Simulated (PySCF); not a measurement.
From one molecule to another.

First species: C5H6FNS.
SMILES: `CC(=S)[C@@H](C#N)CF`

Second species: C2H7FOSi3.
Atom-mapped SMILES: `[CH2:1]=[C:2]([F:3])[SiH:4]1[SiH2:5][O:6][SiH2:7]1` (hydrogens: H8, H9 on C1; H10 on Si4; H11, H12 on Si5; H13, H14 on Si7)

Structure used (GFN2-xTB), in Å, numbered top down from 1:
```
atom  x, y, z in Å
C1     2.9301    0.2755   -0.3309
C2     1.7319    0.1174    0.2050
F3     1.6464   -0.0411    1.5567
Si4    0.0426    0.0760   -0.6507
Si5   -1.5118   -1.5508    0.0409
O6    -2.4419   -0.2559    0.5121
Si7   -1.7388    1.2421    0.3521
H8     3.0247    0.4022   -1.3923
H9     3.8331    0.2832    0.2568
H10    0.3766    0.2623   -2.0774
H11   -1.2953   -2.3701    1.2302
H12   -2.3066   -2.2733   -0.9498
H13   -2.6561    2.0273   -0.4704
H14   -1.6356    1.8048    1.6956
```

Levels: B3LYP/def2-SVPD for dipole moment, HOMO energy, LUMO energy, HOMO–LUMO gap, static isotropic polarisability and electronic spatial extent ⟨r²⟩ about the centre of nuclear charge; TDDFT B3LYP/def2-SVPD for lowest singlet excitation; TDA B3LYP/def2-SVPD for lowest triplet excitation (Tamm–Dancoff); GFN2-xTB for rotational constant A and rotational constant C. Geometries: GFN2-xTB. Each structure is a single optimised conformer of the isolated species, non-relativistic unless stated; the electronic structure was computed with PySCF and density fitting.

The conformers computed, where there is a choice (atom-mapped SMILES and torsion angles):
- `[CH3:1][C:2](=[S:3])[C@@H:4]([C:5]#[N:6])[CH2:7][F:8]`: C1–C2–C4–C5 -35°, C2–C4–C7–F8 -62°
- `[CH2:1]=[C:2]([F:3])[SiH:4]1[SiH2:5][O:6][SiH2:7]1`: C1–C2–Si4–Si5 137°

Values for the first species:

| Quantity | Value |
| --- | --- |
| Dipole moment | 2.14 D |
| HOMO energy | -6.82 eV |
| LUMO energy | -2.93 eV |
| HOMO–LUMO gap | 3.89 eV |
| Lowest singlet excitation | 2.49 eV |
| Lowest triplet excitation (Tamm–Dancoff) | 2.04 eV |
| Static isotropic polarisability | 85.0 au |
| Electronic spatial extent ⟨r²⟩ about the centre of nuclear charge | 1159 bohr² |
| Rotational constant A | 2.297 GHz |
| Rotational constant C | 1.065 GHz |

Q: Estimate the same properties for the second species, and the change in each.

A: 
| property | first | second | second less first |
| --- | --- | --- | --- |
| dipole moment | 2.14 D | 2.20 D | +0.06 D |
| HOMO energy | -6.82 eV | -7.20 eV | -0.38 eV |
| LUMO energy | -2.93 eV | -1.32 eV | +1.61 eV |
| HOMO–LUMO gap | 3.89 eV | 5.88 eV | +1.99 eV |
| lowest singlet excitation | 2.49 eV | 5.11 eV | +2.62 eV |
| lowest triplet excitation (Tamm–Dancoff) | 2.04 eV | 4.10 eV | +2.06 eV |
| static isotropic polarisability | 85.0 au | 111.8 au | +26.8 au |
| electronic spatial extent ⟨r²⟩ about the centre of nuclear charge | 1159 bohr² | 1457 bohr² | +298 bohr² |
| rotational constant A | 2.297 GHz | 2.486 GHz | +0.189 GHz |
| rotational constant C | 1.065 GHz | 0.849 GHz | -0.216 GHz |

On the first: A dipole of 2.14 D is allowed in C1, and pure rotational transitions are dipole-allowed. The vertical singlet–triplet gap S1 − T1 is 0.45 eV (TDDFT singlet less Tamm–Dancoff triplet; S1: HOMO→LUMO, weight 1.00; T1: HOMO→LUMO, weight 0.99).

On the second: The principal polarisabilities are 92.4, 105.0 and 137.8 au; their mean is the isotropic value.

Of two timed runs behind this (TDDFT B3LYP/def2-SVPD; inputs of 14 atoms), the shorter took 48 s of wall time and the longer 49 s, on one thread of Arm Neoverse V1 (where recorded). Some hosts were shared with other jobs, which can slow a run.
